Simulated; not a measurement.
Effect of the nuclear size on neutral protactinium, [Rn] 5f2 6d1 7s2. Method: Dirac Kohn-Sham, relativistic LDA (MacDonald-Vosko exchange, VWN5 correlation), spin-unpolarised, spherical densities, finite nucleus; open shells fill j = l - 1/2 first; Fermi nuclear charge, rms radius 5.6995 fm; computed with a radial shooting solver on a logarithmic mesh with Libxc functionals. The rms radius is varied about that value; shifts are against it.

| rms radius (fm) | total energy shift (eV) | density at nucleus (e/bohr^3) | 1s1/2 shift (meV) | 2s1/2 shift (meV) | 6s1/2 shift (meV) | 6p1/2 shift (meV) | 7s1/2 shift (meV) | 5f5/2 shift (meV) | 7p1/2 (empty) shift (meV) |
|---|---|---|---|---|---|---|---|---|---|
| 4.5995 | -114 | 6.328e+06 | -43800 | -7300 | -20.7 | 1.35 | -1.53 | 3.71 | 0.699 |
| 5.3119 | -41.3 | 5.845e+06 | -15900 | -2650 | -7.52 | 0.488 | -0.556 | 1.35 | 0.254 |
| 5.6995 | 0 | 5.623e+06 | 0.000 | 0.000 | 0.000 | 0.000 | 0.000 | 0.000 | 0.000 |
| 6.0928 | 43.2 | 5.42e+06 | 16700 | 2780 | 7.86 | -0.509 | 0.582 | -1.41 | -0.266 |
| 6.5145 | 90.9 | 5.223e+06 | 35100 | 5840 | 16.5 | -1.07 | 1.22 | -2.97 | -0.559 |

Slopes of the eigenvalues against <r^2> in GHz/fm^2, as finite differences over the two radii next to the reference (eigenvalue slopes, not the field-shift constants of lines): 1s1/2 885000, 2s1/2 147000, 6s1/2 418, 6p1/2 -27.0, 7s1/2 30.9, 5f5/2 -74.9, 7p1/2 (empty) -14.1.

Run times: 5 timed runs behind this needed 0.29 s of wall time each, on one thread (processor not recorded).
